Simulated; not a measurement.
**Molecular dynamics of CH5AlCl2Si**

The input (input.yaml):

```yaml
crystal:
  periodic: [false, false, false]
  atoms:
    - { symbol: C, position_ang: [-0.763497, 0.218445, 1.386558] }
    - { symbol: Si, position_ang: [0.278202, 0.78261, -0.075588] }
    - { symbol: Al, position_ang: [0.661892, -0.934435, -1.548646] }
    - { symbol: Cl, position_ang: [-0.052793, -2.864502, -1.214625] }
    - { symbol: Cl, position_ang: [1.771442, -0.727279, -3.301188] }
    - { symbol: H, position_ang: [-0.272831, -0.589979, 1.943668] }
    - { symbol: H, position_ang: [-0.938969, 1.04608, 2.085995] }
    - { symbol: H, position_ang: [-1.74334, -0.153389, 1.060067] }
    - { symbol: H, position_ang: [-0.397663, 1.873445, -0.745078] }
    - { symbol: H, position_ang: [1.540558, 1.297704, 0.411836] }
basis:
  gaussian: { orbitals: STO-3G }
hamiltonian:
  xc: b3lyp
  dispersion: d4
md:
  timestep: 0.25
  n_steps: 266
  ensemble: nvt_langevin
  temperature: 400.0
  initial_velocities: maxwell_boltzmann
  seed: 606250
  friction: 0.02
  temperature_schedule:
    - { n_steps: 66, end_temperature: 400.0 }
    - { n_steps: 200, end_temperature: 1200.0 }
scf:
  lower_state_search: "off"
```

Launched with:

```bash
$ dft run input.yaml --threads 1 --pin off --max-ram 2048MiB --backend cpu --events-out ev --progress --plain --runs-dir out
```

It starts from a relaxed structure.

Output, in part (one step line in 3, the closing report, with atoms numbered from 0):

```
md step     0: t =     0.00 fs  T =   360.0 K (target 400.0 K)  F+E_penalty+E_count = -40187.99892443 eV  E_kin = 0.465336 eV  (12 SCF iters)
md step     3: t =     0.75 fs  T =   304.9 K (target 400.0 K)  F+E_penalty+E_count = -40187.99504400 eV  E_kin = 0.394099 eV  (11 SCF iters)
md step     6: t =     1.50 fs  T =   303.0 K (target 400.0 K)  F+E_penalty+E_count = -40187.98571623 eV  E_kin = 0.391722 eV  (11 SCF iters)
md step     9: t =     2.25 fs  T =   344.0 K (target 400.0 K)  F+E_penalty+E_count = -40187.97271370 eV  E_kin = 0.444661 eV  (11 SCF iters)
md step    12: t =     3.00 fs  T =   346.8 K (target 400.0 K)  F+E_penalty+E_count = -40187.95748073 eV  E_kin = 0.448224 eV  (11 SCF iters)
md step    15: t =     3.75 fs  T =   352.4 K (target 400.0 K)  F+E_penalty+E_count = -40187.93981899 eV  E_kin = 0.455519 eV  (11 SCF iters)
md step    18: t =     4.50 fs  T =   346.9 K (target 400.0 K)  F+E_penalty+E_count = -40187.91829275 eV  E_kin = 0.448392 eV  (11 SCF iters)
md step    21: t =     5.25 fs  T =   318.6 K (target 400.0 K)  F+E_penalty+E_count = -40187.89404531 eV  E_kin = 0.411824 eV  (11 SCF iters)
md step    24: t =     6.00 fs  T =   308.4 K (target 400.0 K)  F+E_penalty+E_count = -40187.87584971 eV  E_kin = 0.398613 eV  (10 SCF iters)
md step    27: t =     6.75 fs  T =   327.7 K (target 400.0 K)  F+E_penalty+E_count = -40187.86668229 eV  E_kin = 0.423537 eV  (10 SCF iters)
md step    30: t =     7.50 fs  T =   343.2 K (target 400.0 K)  F+E_penalty+E_count = -40187.85540768 eV  E_kin = 0.443627 eV  (11 SCF iters)
md step    33: t =     8.25 fs  T =   323.3 K (target 400.0 K)  F+E_penalty+E_count = -40187.83283167 eV  E_kin = 0.417913 eV  (11 SCF iters)
md step    36: t =     9.00 fs  T =   311.7 K (target 400.0 K)  F+E_penalty+E_count = -40187.80500551 eV  E_kin = 0.402916 eV  (11 SCF iters)
md step    39: t =     9.75 fs  T =   304.7 K (target 400.0 K)  F+E_penalty+E_count = -40187.78612994 eV  E_kin = 0.393825 eV  (11 SCF iters)
md step    42: t =    10.50 fs  T =   275.6 K (target 400.0 K)  F+E_penalty+E_count = -40187.77285933 eV  E_kin = 0.356183 eV  (10 SCF iters)
md step    45: t =    11.25 fs  T =   275.8 K (target 400.0 K)  F+E_penalty+E_count = -40187.76926604 eV  E_kin = 0.356442 eV  (10 SCF iters)
md step    48: t =    12.00 fs  T =   271.0 K (target 400.0 K)  F+E_penalty+E_count = -40187.77400295 eV  E_kin = 0.350272 eV  (10 SCF iters)
md step    51: t =    12.75 fs  T =   273.9 K (target 400.0 K)  F+E_penalty+E_count = -40187.78405670 eV  E_kin = 0.353987 eV  (11 SCF iters)
md step    54: t =    13.50 fs  T =   263.1 K (target 400.0 K)  F+E_penalty+E_count = -40187.79065901 eV  E_kin = 0.340023 eV  (11 SCF iters)
md step    57: t =    14.25 fs  T =   304.9 K (target 400.0 K)  F+E_penalty+E_count = -40187.79190470 eV  E_kin = 0.394076 eV  (11 SCF iters)
md step    60: t =    15.00 fs  T =   312.4 K (target 400.0 K)  F+E_penalty+E_count = -40187.79558897 eV  E_kin = 0.403795 eV  (11 SCF iters)
md step    63: t =    15.75 fs  T =   317.5 K (target 400.0 K)  F+E_penalty+E_count = -40187.81233030 eV  E_kin = 0.410405 eV  (11 SCF iters)
md step    66: t =    16.50 fs  T =   312.8 K (target 400.0 K)  F+E_penalty+E_count = -40187.83493680 eV  E_kin = 0.404294 eV  (11 SCF iters)
md step    69: t =    17.25 fs  T =   382.7 K (target 410.0 K)  F+E_penalty+E_count = -40187.85781335 eV  E_kin = 0.494668 eV  (11 SCF iters)
md step    72: t =    18.00 fs  T =   400.5 K (target 422.0 K)  F+E_penalty+E_count = -40187.87046013 eV  E_kin = 0.517694 eV  (11 SCF iters)
md step    75: t =    18.75 fs  T =   412.9 K (target 434.0 K)  F+E_penalty+E_count = -40187.86609665 eV  E_kin = 0.533734 eV  (11 SCF iters)
md step    78: t =    19.50 fs  T =   381.4 K (target 446.0 K)  F+E_penalty+E_count = -40187.84010734 eV  E_kin = 0.492955 eV  (11 SCF iters)
md step    81: t =    20.25 fs  T =   342.6 K (target 458.0 K)  F+E_penalty+E_count = -40187.80634616 eV  E_kin = 0.442840 eV  (11 SCF iters)
md step    84: t =    21.00 fs  T =   320.1 K (target 470.0 K)  F+E_penalty+E_count = -40187.77830855 eV  E_kin = 0.413778 eV  (11 SCF iters)
md step    87: t =    21.75 fs  T =   348.5 K (target 482.0 K)  F+E_penalty+E_count = -40187.76402080 eV  E_kin = 0.450435 eV  (11 SCF iters)
md step    90: t =    22.50 fs  T =   394.9 K (target 494.0 K)  F+E_penalty+E_count = -40187.76129353 eV  E_kin = 0.510421 eV  (11 SCF iters)
md step    93: t =    23.25 fs  T =   383.3 K (target 506.0 K)  F+E_penalty+E_count = -40187.76062170 eV  E_kin = 0.495402 eV  (11 SCF iters)
md step    96: t =    24.00 fs  T =   344.4 K (target 518.0 K)  F+E_penalty+E_count = -40187.75624270 eV  E_kin = 0.445179 eV  (11 SCF iters)
md step    99: t =    24.75 fs  T =   328.6 K (target 530.0 K)  F+E_penalty+E_count = -40187.75300513 eV  E_kin = 0.424723 eV  (11 SCF iters)
md step   102: t =    25.50 fs  T =   337.8 K (target 542.0 K)  F+E_penalty+E_count = -40187.75362343 eV  E_kin = 0.436576 eV  (11 SCF iters)
md step   105: t =    26.25 fs  T =   388.1 K (target 554.0 K)  F+E_penalty+E_count = -40187.77163507 eV  E_kin = 0.501632 eV  (11 SCF iters)
md step   108: t =    27.00 fs  T =   431.3 K (target 566.0 K)  F+E_penalty+E_count = -40187.79798946 eV  E_kin = 0.557493 eV  (11 SCF iters)
md step   111: t =    27.75 fs  T =   472.6 K (target 578.0 K)  F+E_penalty+E_count = -40187.81844357 eV  E_kin = 0.610872 eV  (11 SCF iters)
md step   114: t =    28.50 fs  T =   429.2 K (target 590.0 K)  F+E_penalty+E_count = -40187.81023611 eV  E_kin = 0.554720 eV  (11 SCF iters)
md step   117: t =    29.25 fs  T =   378.4 K (target 602.0 K)  F+E_penalty+E_count = -40187.77410632 eV  E_kin = 0.489073 eV  (11 SCF iters)
md step   120: t =    30.00 fs  T =   353.9 K (target 614.0 K)  F+E_penalty+E_count = -40187.73324891 eV  E_kin = 0.457403 eV  (11 SCF iters)
md step   123: t =    30.75 fs  T =   351.5 K (target 626.0 K)  F+E_penalty+E_count = -40187.71531672 eV  E_kin = 0.454374 eV  (11 SCF iters)
md step   126: t =    31.50 fs  T =   358.1 K (target 638.0 K)  F+E_penalty+E_count = -40187.72133684 eV  E_kin = 0.462821 eV  (11 SCF iters)
md step   129: t =    32.25 fs  T =   310.7 K (target 650.0 K)  F+E_penalty+E_count = -40187.74523491 eV  E_kin = 0.401569 eV  (11 SCF iters)
md step   132: t =    33.00 fs  T =   316.5 K (target 662.0 K)  F+E_penalty+E_count = -40187.77373668 eV  E_kin = 0.409075 eV  (11 SCF iters)
md step   135: t =    33.75 fs  T =   356.4 K (target 674.0 K)  F+E_penalty+E_count = -40187.79544419 eV  E_kin = 0.460628 eV  (11 SCF iters)
md step   138: t =    34.50 fs  T =   419.4 K (target 686.0 K)  F+E_penalty+E_count = -40187.80215053 eV  E_kin = 0.542107 eV  (11 SCF iters)
md step   141: t =    35.25 fs  T =   420.2 K (target 698.0 K)  F+E_penalty+E_count = -40187.78681252 eV  E_kin = 0.543203 eV  (11 SCF iters)
md step   144: t =    36.00 fs  T =   378.8 K (target 710.0 K)  F+E_penalty+E_count = -40187.75917260 eV  E_kin = 0.489630 eV  (11 SCF iters)
md step   147: t =    36.75 fs  T =   329.2 K (target 722.0 K)  F+E_penalty+E_count = -40187.74345443 eV  E_kin = 0.425462 eV  (11 SCF iters)
md step   150: t =    37.50 fs  T =   308.5 K (target 734.0 K)  F+E_penalty+E_count = -40187.73124935 eV  E_kin = 0.398758 eV  (11 SCF iters)
md step   153: t =    38.25 fs  T =   315.3 K (target 746.0 K)  F+E_penalty+E_count = -40187.71531150 eV  E_kin = 0.407621 eV  (11 SCF iters)
md step   156: t =    39.00 fs  T =   321.9 K (target 758.0 K)  F+E_penalty+E_count = -40187.69336741 eV  E_kin = 0.416061 eV  (11 SCF iters)
md step   159: t =    39.75 fs  T =   321.0 K (target 770.0 K)  F+E_penalty+E_count = -40187.66102463 eV  E_kin = 0.414904 eV  (11 SCF iters)
md step   162: t =    40.50 fs  T =   337.5 K (target 782.0 K)  F+E_penalty+E_count = -40187.62890345 eV  E_kin = 0.436227 eV  (11 SCF iters)
md step   165: t =    41.25 fs  T =   360.9 K (target 794.0 K)  F+E_penalty+E_count = -40187.62218313 eV  E_kin = 0.466450 eV  (11 SCF iters)
md step   168: t =    42.00 fs  T =   362.9 K (target 806.0 K)  F+E_penalty+E_count = -40187.65232491 eV  E_kin = 0.469082 eV  (11 SCF iters)
md step   171: t =    42.75 fs  T =   487.6 K (target 818.0 K)  F+E_penalty+E_count = -40187.69780469 eV  E_kin = 0.630210 eV  (11 SCF iters)
md step   174: t =    43.50 fs  T =   488.9 K (target 830.0 K)  F+E_penalty+E_count = -40187.71362713 eV  E_kin = 0.631900 eV  (11 SCF iters)
md step   177: t =    44.25 fs  T =   406.8 K (target 842.0 K)  F+E_penalty+E_count = -40187.68218851 eV  E_kin = 0.525767 eV  (11 SCF iters)
md step   180: t =    45.00 fs  T =   346.1 K (target 854.0 K)  F+E_penalty+E_count = -40187.61249313 eV  E_kin = 0.447423 eV  (11 SCF iters)
md step   183: t =    45.75 fs  T =   312.1 K (target 866.0 K)  F+E_penalty+E_count = -40187.56287697 eV  E_kin = 0.403390 eV  (11 SCF iters)
md step   186: t =    46.50 fs  T =   294.5 K (target 878.0 K)  F+E_penalty+E_count = -40187.55883305 eV  E_kin = 0.380620 eV  (11 SCF iters)
md step   189: t =    47.25 fs  T =   328.3 K (target 890.0 K)  F+E_penalty+E_count = -40187.58101372 eV  E_kin = 0.424387 eV  (11 SCF iters)
md step   192: t =    48.00 fs  T =   304.4 K (target 902.0 K)  F+E_penalty+E_count = -40187.59833548 eV  E_kin = 0.393468 eV  (11 SCF iters)
md step   195: t =    48.75 fs  T =   336.0 K (target 914.0 K)  F+E_penalty+E_count = -40187.61515313 eV  E_kin = 0.434275 eV  (11 SCF iters)
md step   198: t =    49.50 fs  T =   312.9 K (target 926.0 K)  F+E_penalty+E_count = -40187.61863248 eV  E_kin = 0.404441 eV  (11 SCF iters)
md step   201: t =    50.25 fs  T =   270.5 K (target 938.0 K)  F+E_penalty+E_count = -40187.61571047 eV  E_kin = 0.349624 eV  (11 SCF iters)
md step   204: t =    51.00 fs  T =   316.9 K (target 950.0 K)  F+E_penalty+E_count = -40187.60538182 eV  E_kin = 0.409662 eV  (11 SCF iters)
md step   207: t =    51.75 fs  T =   364.3 K (target 962.0 K)  F+E_penalty+E_count = -40187.61907097 eV  E_kin = 0.470926 eV  (11 SCF iters)
md step   210: t =    52.50 fs  T =   431.2 K (target 974.0 K)  F+E_penalty+E_count = -40187.65284691 eV  E_kin = 0.557364 eV  (11 SCF iters)
md step   213: t =    53.25 fs  T =   397.4 K (target 986.0 K)  F+E_penalty+E_count = -40187.68398108 eV  E_kin = 0.513723 eV  (11 SCF iters)
md step   216: t =    54.00 fs  T =   444.7 K (target 998.0 K)  F+E_penalty+E_count = -40187.69316384 eV  E_kin = 0.574774 eV  (11 SCF iters)
md step   219: t =    54.75 fs  T =   508.1 K (target 1010.0 K)  F+E_penalty+E_count = -40187.66999261 eV  E_kin = 0.656719 eV  (11 SCF iters)
md step   222: t =    55.50 fs  T =   435.9 K (target 1022.0 K)  F+E_penalty+E_count = -40187.61927837 eV  E_kin = 0.563388 eV  (11 SCF iters)
md step   225: t =    56.25 fs  T =   436.5 K (target 1034.0 K)  F+E_penalty+E_count = -40187.54592758 eV  E_kin = 0.564241 eV  (11 SCF iters)
md step   228: t =    57.00 fs  T =   415.1 K (target 1046.0 K)  F+E_penalty+E_count = -40187.51099947 eV  E_kin = 0.536621 eV  (11 SCF iters)
md step   231: t =    57.75 fs  T =   420.9 K (target 1058.0 K)  F+E_penalty+E_count = -40187.50040650 eV  E_kin = 0.544069 eV  (11 SCF iters)
md step   234: t =    58.50 fs  T =   459.5 K (target 1070.0 K)  F+E_penalty+E_count = -40187.49993571 eV  E_kin = 0.593978 eV  (11 SCF iters)
md step   237: t =    59.25 fs  T =   518.6 K (target 1082.0 K)  F+E_penalty+E_count = -40187.50282830 eV  E_kin = 0.670370 eV  (12 SCF iters)
md step   240: t =    60.00 fs  T =   572.4 K (target 1094.0 K)  F+E_penalty+E_count = -40187.47785376 eV  E_kin = 0.739856 eV  (11 SCF iters)
md step   243: t =    60.75 fs  T =   578.2 K (target 1106.0 K)  F+E_penalty+E_count = -40187.44927948 eV  E_kin = 0.747393 eV  (11 SCF iters)
md step   246: t =    61.50 fs  T =   509.3 K (target 1118.0 K)  F+E_penalty+E_count = -40187.45522290 eV  E_kin = 0.658384 eV  (11 SCF iters)
md step   249: t =    62.25 fs  T =   579.2 K (target 1130.0 K)  F+E_penalty+E_count = -40187.48157880 eV  E_kin = 0.748616 eV  (11 SCF iters)
md step   252: t =    63.00 fs  T =   646.1 K (target 1142.0 K)  F+E_penalty+E_count = -40187.48454126 eV  E_kin = 0.835175 eV  (12 SCF iters)
md step   255: t =    63.75 fs  T =   660.4 K (target 1154.0 K)  F+E_penalty+E_count = -40187.46289139 eV  E_kin = 0.853679 eV  (11 SCF iters)
md step   258: t =    64.50 fs  T =   665.1 K (target 1166.0 K)  F+E_penalty+E_count = -40187.45800734 eV  E_kin = 0.859697 eV  (11 SCF iters)
md step   261: t =    65.25 fs  T =   620.6 K (target 1178.0 K)  F+E_penalty+E_count = -40187.48629623 eV  E_kin = 0.802177 eV  (11 SCF iters)
md step   264: t =    66.00 fs  T =   665.6 K (target 1190.0 K)  F+E_penalty+E_count = -40187.54048636 eV  E_kin = 0.860345 eV  (12 SCF iters)
md step   266: t =    66.50 fs  T =   652.9 K (target 1198.0 K)  F+E_penalty+E_count = -40187.56072490 eV  E_kin = 0.843936 eV  (12 SCF iters)
Total energy: -40187.56094539 eV, -1476.8656246358 hartree
Atom 0 at    -0.830673     0.579754     1.324962 Å, force     2.366514    -3.073819     0.174322 eV/Å
Atom 1 at     0.549768     0.809734     0.000796 Å, force    -2.687340     2.139699     0.567807 eV/Å
Atom 2 at     0.654756    -0.899534    -1.375246 Å, force     0.200257    -0.827104    -0.756636 eV/Å
Atom 3 at    -0.159396    -2.787671    -1.321785 Å, force    -0.316940    -0.481914     0.232945 eV/Å
Atom 4 at     1.703774    -0.573681    -3.110319 Å, force     0.451486     0.083714    -0.743809 eV/Å
Atom 5 at    -0.631655    -0.479116     1.773183 Å, force    -0.983749     1.961211    -0.761944 eV/Å
Atom 6 at    -0.722727     1.259822     2.157892 Å, force    -0.237811     0.712176     0.322990 eV/Å
Atom 7 at    -1.816915     0.622564     0.862149 Å, force    -0.259436     0.009934     0.146433 eV/Å
Atom 8 at     0.010375     1.954267    -0.795535 Å, force     0.789980    -0.720056     0.391318 eV/Å
Atom 9 at     1.811453     1.166070     0.536334 Å, force     0.677040     0.196158     0.426573 eV/Å
Dipole moment:    -0.052002     0.382917     0.557166 e Å
```

All steps were run. The schedule's set-point averaged 934 K over the second half and the system 427 K, so it lags behind the ramp. A run of 0.067 ps of so small a system gives no equilibrium averages. Limits of this set-up: minimal basis.

The same pairs are bonded in the first frame and the last. Pairs count as bonded within 1.25 times the sum of covalent radii (0.12 Å more for H–H).

Last frame:

```xyz
10
Properties=species:S:1:pos:R:3
C -0.831 0.580 1.325
Si 0.550 0.810 0.001
Al 0.655 -0.899 -1.375
Cl -0.159 -2.788 -1.322
Cl 1.704 -0.574 -3.110
H -0.632 -0.479 1.773
H -0.723 1.260 2.158
H -1.817 0.623 0.862
H 0.010 1.954 -0.795
H 1.812 1.166 0.536
```

The run took 8 min on 1 thread of Arm Neoverse V1, on a shared host, peak memory 0.1 GiB.
